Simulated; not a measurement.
Ac69+, configuration [Ar] 3d2. Method: Dirac Kohn-Sham, relativistic LDA (MacDonald-Vosko exchange, VWN5 correlation), spin-unpolarised, spherical densities, finite nucleus; open shells fill j = l - 1/2 first; Fermi nuclear charge, rms radius 5.6697 fm; computed with a radial shooting solver on a logarithmic mesh with Libxc functionals.

Normalised radial functions P(r) = r R(r) (large component), r in bohr:

r            3p3/2   3d5/2
0.0007122   0.0060  0.0000
0.001013    0.0115  0.0001
0.00144     0.0220  0.0002
0.002031    0.0411  0.0004
0.002888    0.0770  0.0012
0.004107    0.1418  0.0032
0.005793    0.2518  0.0084
0.008237    0.4381  0.0219
0.01171     0.7255  0.0557
0.01665     1.1163  0.1358
0.02349     1.5257  0.3073
0.0334      1.7495  0.6557
0.0475      1.3867  1.2541
0.067       0.1605  2.0407
0.09526    -1.6610  2.7258
0.1355     -2.8037  2.7143
0.1926     -2.2614  1.7914
0.2717     -0.9169  0.6819
0.3863     -0.1481  0.1126
0.5493     -0.0069  0.0058
0.7748     -0.0001  0.0001

3p3/2: eigenvalue -8565.3 eV, 1 radial node at r = 0.0693 bohr, <r> = 0.152 bohr, 90 % of the charge inside 0.227 bohr. 3d5/2 (empty): eigenvalue -8031.2 eV, 0 radial nodes, <r> = 0.135 bohr, 90 % of the charge inside 0.205 bohr.

Timing: the run behind this needed 0.06 s of wall time on one thread (processor not recorded).
